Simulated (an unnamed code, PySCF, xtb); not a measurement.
Energy difference 2 R1 → P1, each structure at its B3LYP-D3(BJ)/def2-SVP stationary point, reached from a drawn start (curvature not checked).
R1, AlCl3 (SMILES [Cl][Al]([Cl])[Cl]) (charge 0, multiplicity 1):
```xyz
4

Al    -0.0001     0.0000     0.0000
Cl     2.0845     0.0000     0.0000
Cl    -1.0423     1.8054     0.0000
Cl    -1.0423    -1.8054     0.0000
```
P1: Al2Cl6 (SMILES [Cl][Al-]1([Cl])[Cl+][Al-]([Cl])([Cl])[Cl+]1), charge 0, multiplicity 1.

P less R. No zero-point or thermal terms.

Correlated levels freeze the cores.

Run with the unnamed code with Gaussian orbitals; PySCF for the D3/D4 terms; xtb for the GFN methods. Each number belongs to the level named beside it.

| level | reaction energy (kcal/mol) |
|---|---|
| GFN2-xTB | -28.15 |
| HF/cc-pV(Q+d)Z | -19.88 |
| SVWN5/def2-TZVPP | -37.40 |
| PBE/def2-TZVPP | -27.26 |
| PBE-D4/def2-TZVPP | -32.04 |
| BLYP-D3(BJ)/def2-TZVPP | -29.66 |
| r2SCAN/def2-TZVPP | -30.97 |
| MP2/cc-pV(Q+d)Z | [?] |
| CCSD(T)/cc-pV(D+d)Z | [?] |

Task: Fill in the missing entries.

Result: 
- MP2/cc-pV(Q+d)Z, reaction energy (kcal/mol): -32.96
- CCSD(T)/cc-pV(D+d)Z, reaction energy (kcal/mol): -27.66
